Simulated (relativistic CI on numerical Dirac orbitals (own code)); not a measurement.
## Rg66+: q coefficients and field-shift factors

These numbers are calculated, not measured: Dirac-Coulomb-Breit CI, KLI orbitals optimised for each configuration, derivatives by finite differences, unscaled Slater integrals, QED left out (own radial code, finite nucleus).

Configuration list (outside the closed core [Ar] 3d10): 4s²4p⁶4d⁹, 4s²4p⁶4d⁸4f, 4s²4p⁵4d¹⁰, 4s²4p⁵4d⁹4f, 4s4p⁶4d¹⁰, 4s4p⁶4d⁹4f, 4s²4p⁶4d⁸5s, 4s²4p⁴4d¹⁰4f. Levels of other configurations are missing.

With x = (α/α₀)² − 1 an excitation energy changes as ω = ω₀ + qx; K = 2q/ω₀ is the relative enhancement. Terms are leading LS components, so labels can repeat. The field-shift factor is F = δν/δ⟨r²⟩ for the transition from the lowest level.

Lowest level 4s²4p⁶4d⁹ ²D5/2.

```tsv
Level	ω₀ (cm⁻¹)	q (cm⁻¹)	K	F (GHz/fm²)
4s²4p⁶4d⁹ ²D3/2	1165818	1.223e+06	2.1	320
4s²4p⁶4d⁸4f ²F°5/2	2988580	25700	0.0172	492
4s²4p⁶4d⁸4f ⁴P°3/2	3013938	32420	0.0215	494
4s²4p⁶4d⁸4f ⁴F°7/2	3023337	32320	0.0214	496
4s²4p⁶4d⁸4f ²I°13/2	3045647	13790	0.00905	495
4s²4p⁶4d⁸4f ⁴G°9/2	3063784	22670	0.0148	497
4s²4p⁶4d⁸4f ²F°5/2	3070899	34510	0.0225	496
4s²4p⁶4d⁸4f ⁴H°11/2	3083888	20680	0.0134	497
4s²4p⁶4d⁸4f ²G°7/2	3115249	27640	0.0177	492
4s²4p⁶4d⁸4f ²D°3/2	3123897	29790	0.0191	499
4s²4p⁶4d⁸4f ²H°9/2	3150123	24000	0.0152	499
4s²4p⁶4d⁸4f ²P°1/2	3157405	24870	0.0158	499
4s²4p⁶4d⁸4f ²F°5/2	3253349	34430	0.0212	508
```

At this charge energies of transitions that change n are usually good to better than 1 %, and those within a shell (Δn = 0) to a few per cent.
